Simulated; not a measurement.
`N[SiH2]B(N)O`. The species carries charge 0 and has multiplicity 1.

| atom | x (Å) | y (Å) | z (Å) |
| --- | --- | --- | --- |
| N1 | -1.0746 | -1.5898 | 0.3043 |
| Si2 | -0.5585 | -0.0784 | 0.9858 |
| B3 | 0.6432 | 0.8289 | -0.3755 |
| N4 | 1.2493 | 0.0143 | -1.3377 |
| O5 | 0.8985 | 2.1793 | -0.4241 |
| H6 | -1.4922 | -2.2773 | 0.9127 |
| H7 | -1.5715 | -1.5648 | -0.5735 |
| H8 | -1.6700 | 0.8418 | 1.4079 |
| H9 | 0.1577 | -0.4206 | 2.2493 |
| H10 | 1.8697 | 0.3695 | -2.0476 |
| H11 | 1.1272 | -0.9830 | -1.3393 |
| H12 | 0.4212 | 2.6801 | 0.2376 |

Question: List the harmonic frequencies (cm⁻¹, unscaled) at PBE0-D4/def2-TZVP. (An estimate is asked.)

Answer: The calculation gave: 67, 114, 203, 310, 341, 366, 473, 488, 515, 551, 601, 652, 696, 792, 846, 915, 930, 964, 1015, 1279, 1402, 1586, 1619, 2122, 2192, 3583, 3605, 3673, 3718, 3922.

Question: Is this a minimum?

Answer: Yes, all 30 modes are real.

Question: Give the ideal-gas thermochemistry at 298.15 K and 1 bar (rigid rotor, harmonic oscillator; point group C1, symmetry number 1).

Answer: Zero-point energy 236.5 kJ/mol; H(298) − E = 259.1 kJ/mol; entropy 351.7 J/(mol·K), of which translation 165.0, rotation 112.2, vibration 74.5; G(298) − E = 154.2 kJ/mol. Modes under 100 cm⁻¹ are hindered rotations or soft bends, so the harmonic entropy is rough.

Question: And at 400, 500, 600, 800 and 1000 K?

Answer: 
```csv
T (K),H − E (kJ/mol),S (J/mol/K),G − E (kJ/mol)
400,273.0,391.7,116.3
500,288.8,426.9,75.4
600,306.3,458.7,31.0
800,344.8,514.0,-66.4
1000,386.9,561.0,-174.0
```

Wall-clock times of runs on this molecule (12 atoms): PBE0-D4/def2-TZVP relaxation, 17 s; PBE0-D4/def2-TZVP vibrational analysis, 68 s. They ran on 4 threads of AMD EPYC 9R45. The hosts were shared, so the times are rough. The program was a development build.
